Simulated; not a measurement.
**Match the barriers**

Saddle point of CH4O2Si, closed shell (SiH₄ + CO₂ → CH₄O₂Si ([O][CH][O][SiH3]); bonds formed: Si1–O6, H2–C7; bonds broken: Si1–H2), PBE0-D4/def2-TZVP structure:

Si1  (-0.567, -0.509, -0.524)
H2  (0.805, 0.429, -0.448)
H3  (-0.246, -0.662, -1.982)
H4  (-1.862, 0.200, -0.485)
H5  (-0.469, -1.871, 0.040)
O6  (-0.200, 0.218, 1.369)
C7  (0.802, 0.762, 0.903)
O8  (1.737, 1.432, 1.128)
(Å)

Program: an electronic-structure code. Basis: def2-TZVPP, with def2-QZVPP for the basis limit. Cores are frozen in the correlated methods. B3LYP uses VWN-RPA correlation. Extrapolation: Hartree–Fock as exp(−7.88 √X), correlation as X^−2.97. Four methods, as single points on the PBE0-D4 structures, gave these electronic barriers from the start structure: 113.0, 180.1, 187.1, 249.8 kJ/mol.

Q: The methods were, in alphabetical order, B3LYP-D4, HF, MP2, SPW92. Which gave which? (Judge from chemistry; the calculation decides.)

A: By the calculation: SPW92 113.0; B3LYP-D4 180.1; MP2 187.1; HF 249.8 kJ/mol. For comparison, CCSD(T) at an estimated basis limit (MP2 extrapolated from triple and quadruple zeta, plus CCSD(T) − MP2 in triple zeta) gives 182.3 kJ/mol.

T1 diagnostic: at most 0.020.

Labels in which every atom is bracketed show which atoms are joined, not bond orders.

For scale, one of the runs: CCSD(T)/def2-TZVPP, 191 basis functions, launched by `dft run in.yaml --threads 2 --pin off --events-out ev --progress --plain --max-ram 4352MiB`. The run took 55 s on 2 CPU threads of an Arm Neoverse V1 (shared host), with 2.1 GiB of host memory at its peak.
